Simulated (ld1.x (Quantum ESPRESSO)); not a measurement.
## La (Z = 57): TM pseudisation with LDA (PZ), scalar-relativistic reference atom.

```json
{"Element": "La", "Generator": "ld1.x (Quantum ESPRESSO) 7.5", "Type": "norm-conserving Troullier–Martins (Kleinman–Bylander form)", "Functional": "LDA (PZ)", "Relativity": "scalar-relativistic", "Frozen core": "[Kr] 4d10", "Valence charge": "11", "Reference configuration": "4f1 5s2 5p6 5d0 6s2 6p0", "Partial waves": "5s (bound): rc 2.40 bohr; 5p (bound): rc 2.05 bohr; 4f (bound): rc 1.60 bohr; 5d (bound, empty): rc 3.45 bohr", "Local potential": "the d channel", "Core correction": "none"}
```

Occupied shells without a wave of their own: 6s. They enter only through the test configuration that unscreens the potential.

All-electron outer shells of the reference configuration (LDA (PZ), scalar-relativistic, ld1.x):

| shell | level (eV) | outermost node (bohr) | outermost maximum (bohr) |
| --- | --- | --- | --- |
| 4p | -192.89 | 0.34 | 0.63 |
| 4d | -97.48 | 0.32 | 0.68 |
| 5s | -36.04 | 0.78 | 1.43 |
| 5p | -20.10 | 0.83 | 1.62 |
| 6s | -3.51 | 1.90 | 3.93 |
| 5d | -2.31 | 0.96 | 2.42 |
| 6p | -1.32 | 2.28 | 5.24 |
| 4f | 0.00 | – | 0.77 |

(1) Does this generation succeed?

Results:

(1) No. ld1.x (Quantum ESPRESSO) 7.5 stopped with "run_pseudo: Errors in PS-KS equation": the pseudo-atom solver did not find the valence states with the expected number of nodes, which is the usual sign of a ghost state. Before that it printed "Warning: n=2, l=0 expected 1 nodes, found 2".

The run behind this lasted 1.4 s of wall time on one thread (processor not recorded).
